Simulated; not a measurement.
`CCOCN` and `NCOC=[Se]` differ in one atom or group.

PBE0-D4/def2-TZVP geometries, multiplicity 1. Each molecule was computed in one conformer, which needn't be the lowest.

Scalar relativity is left out up to krypton.

| property | `CCOCN` |
| --- | --- |
| HOMO energy (B3LYP/def2-TZVPP) / eV | -7.16 |
| LUMO energy (ωB97M-V/def2-TZVPP) / eV | 2.65 |
| HOMO energy (PBE0/def2-TZVPP) / eV | -7.37 |
| LUMO energy (B3LYP/def2-TZVPP) / eV | 0.89 |
| HOMO–LUMO gap (PBE0/def2-TZVPP) / eV | 8.63 |
| HOMO–LUMO gap (ωB97M-V/def2-TZVPP) / eV | 12.46 |

(1) What does the change do to each property? (Best estimate.)

Results:

(1) Computed: 
```tsv
property	`NCOC=[Se]`	shift
HOMO energy (B3LYP/def2-TZVPP) / eV	-5.96	1.20
LUMO energy (ωB97M-V/def2-TZVPP) / eV	0.52	-2.13
HOMO energy (PBE0/def2-TZVPP) / eV	-6.20	1.17
LUMO energy (B3LYP/def2-TZVPP) / eV	-1.79	-2.68
HOMO–LUMO gap (PBE0/def2-TZVPP) / eV	4.62	-4.01
HOMO–LUMO gap (ωB97M-V/def2-TZVPP) / eV	8.88	-3.58
```

With PBE0 the HOMO rises by 1.17 eV and the LUMO falls by 2.83 eV, so the gap narrows by about 4.00 eV. PBE moves the HOMO by 0.75 eV and ωB97M-V by 1.45 eV.

B3LYP here is the variant with VWN-RPA as its local correlation; programs differ in this.

Spin–orbit coupling is left out; it splits and shifts lone-pair levels of the heavy atoms by tenths of an eV.

Positive LUMOs are unbound, so they and the gaps depend on the basis.

Wall times of runs on species here (10 to 14 atoms): PBE0-D4/def2-TZVPP single point (2 runs), 3.2 s each; wB97M-V/def2-TZVPP single point (2 runs), 12 s each; PBE0-D4/def2-TZVP relaxation (2 runs), 19 to 32 s each. They ran on 4 threads of Arm Neoverse V1. The hosts were shared with other jobs. The program was a development build.
